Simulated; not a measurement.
Breaking the B1–H2 bond in CH7BO (SMILES BC.O) (multiplicity 1 held, fragments rigid). Energies count from the point at 1.203 Å.
Geometry at that point (charge 0, multiplicity 1):
| atom | x (Å) | y (Å) | z (Å) |
|---|---|---|---|
| B | 0.6723 | -0.2446 | -0.2317 |
| H | 1.3179 | -0.9794 | 0.4684 |
| H | 1.3260 | 0.5245 | -0.8949 |
| C | -0.6425 | -0.8307 | -0.9008 |
| H | -1.2709 | -0.0731 | -1.3842 |
| H | -1.2691 | -1.3956 | -0.2049 |
| H | -0.3490 | -1.5258 | -1.6952 |
| O | 0.0480 | 0.8538 | 1.0272 |
| H | -0.4528 | 1.5601 | 0.5970 |
| H | 0.8072 | 1.2659 | 1.4600 |

R- and RO- levels are restricted; in cc, def2 and unpolarised 6-31G sets they are followed outwards from rest. Unrestricted levels (U-) break spin symmetry where that is lower. Curves can end on different states.

Correlated levels freeze the cores.

Run with an electronic-structure code.

Question: One of these levels gives 139.83 kcal/mol for the energy at R = 3.849 Å. Which?
A) R-MP2/cc-pVDZ
B) R-CCSD(T)/cc-pVDZ
C) U-MP2/cc-pVDZ

Answer: A, R-MP2/cc-pVDZ. The others give 103.30 (U-MP2/cc-pVDZ), 88.81 (R-CCSD(T)/cc-pVDZ). This far out, CCSD(T) on a closed-shell reference breaks down and falls too low, well below U-CCSD(T): its value, like the too high R-MP2 one, is a failure of the method and not the bond's true energy.

Doubts at one or more of the structures used: a restricted determinant that unrestricted orbitals would lower (R-MP2/cc-pVDZ, R-CCSD(T)/cc-pVDZ); a spin-contaminated determinant (U-MP2/cc-pVDZ); other coupled-cluster roots lie near (R-CCSD(T)/cc-pVDZ); T1 above 0.05 (R-CCSD(T)/cc-pVDZ).
